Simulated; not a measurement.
Gas-phase electronic energies from the program, PBE0-D4/def2-TZVP geometries. CBS: MP2 limit from def2 TZ/QZ plus the TZ coupled-cluster correction, frozen cores. This one scheme is used for every species. For Ge outer-core shells are correlated without core-valence functions, which leaves a few kJ/mol of doubt a bond. Scalar relativity is left out up to krypton.

Reaction (ligand exchange at a Ge–C bond): `F[CH](F)[GeH3]` + `[NH2][GeH3]` → `[GeH3][NH][GeH3]` + difluoromethane

```
           species  MP2/def2-QZVPP energy (Eh)
  `F[CH](F)[GeH3]`                 -2315.82437
     `[NH2][GeH3]`                 -2133.56701
`[GeH3][NH][GeH3]`                 -4210.66380
             `FCF`                  -238.74858
```

Q: Work out ΔE.

A: ΔE = (-4210.66380) + (-238.74858) − (-2315.82437) − (-2133.56701) = -0.02100 Eh = -55.1 kJ/mol. CCSD(T)/CBS gives -48.6 kJ/mol.

Largest T1 diagnostic among the species: 0.012.

In def2-TZVPP, CCSD(T) changes the Hartree–Fock value by +10.4 kJ/mol (the triples alone add +1.0 kJ/mol) and MP2 changes it by +5.3 kJ/mol. From PBE to PBE0 (25 % exact exchange), in def2-TZVPP and without D4, ΔE moves by −8.2 kJ/mol. Leaving LDA and LC-ωPBE aside and taking each functional with its dispersion term where it has one, the values, not all of them listed here, spread over 18.7 kJ/mol, from BHLYP-D4 to PBE-D4.

Wall times of runs on species here (5 to 10 atoms): PBE-D4/def2-TZVPP single point (4 runs), 0.5 to 3.1 s each; PBE0-D4/def2-TZVP vibrational analysis (4 runs), 7 s to 2.2 min each. They ran on 2 to 4 threads of Arm Neoverse V1 (where recorded). Some hosts were shared, so the times are rough. The program was a development build.
